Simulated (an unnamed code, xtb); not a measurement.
# Ligand exchange: C3H9Al + H2S2 → C2H7AlS + CH4S

Species: C3H9Al `C[CH2][AlH][CH3]`, singlet; H2S2 `SS`, singlet; C2H7AlS `C[CH2][AlH][SH]`, singlet; CH4S (methanethiol) `CS`, singlet. The partners trade CH3 for SH: Al–CH3 and S–SH bonds give way to Al–SH and S–CH3.

Shapes, held fixed at every level: PBE0-D4/def2-TZVP. Flexible molecules stand in one conformer, not always the lowest. Programs: unnamed code, xtb 6.7.1. The zero-point and thermal change to 298 K, harmonic and unscaled (PBE0-D4/def2-TZVP), is +5.5 kJ/mol.

```tsv
level	kind	ΔH(298 K) (kJ/mol)	less CCSD(T)/CBS estimate
GFN1-xTB	semi-empirical	-179.4	-68.6
r2SCAN-D4/def2-TZVPP	meta-GGA	-108.1	+2.7
BHLYP-D4/def2-TZVPP	global hybrid	-110.6	+0.2
r2SCAN0-D4/def2-TZVPP	global hybrid	-110.8	0.0
wB97M-V/def2-TZVPP	range-separated hybrid	-105.9	+4.9
MP2/def2-TZVPP	perturbation theory	-117.0	-6.2
CCSD/def2-SVP	coupled cluster or CI	-128.5	-17.7
CCSD/def2-TZVPP	coupled cluster or CI	-114.3	-3.5
CCSD(T)/CBS estimate	coupled cluster or CI	-110.8	0.0
```

The highest level, CCSD(T)/CBS estimate, gives ΔH(298 K) = -110.8 kJ/mol; the levels span -179.4 to -105.9. GFN1-xTB strays far from the other rows. The column of differences is taken from that level and isn't an error. No measured value is set beside it here. The CBS estimate extrapolates MP2 from def2-TZVPP and def2-QZVPP and adds CCSD(T) − MP2 in the triple-zeta set, cores frozen.

The unnamed code was a development build.
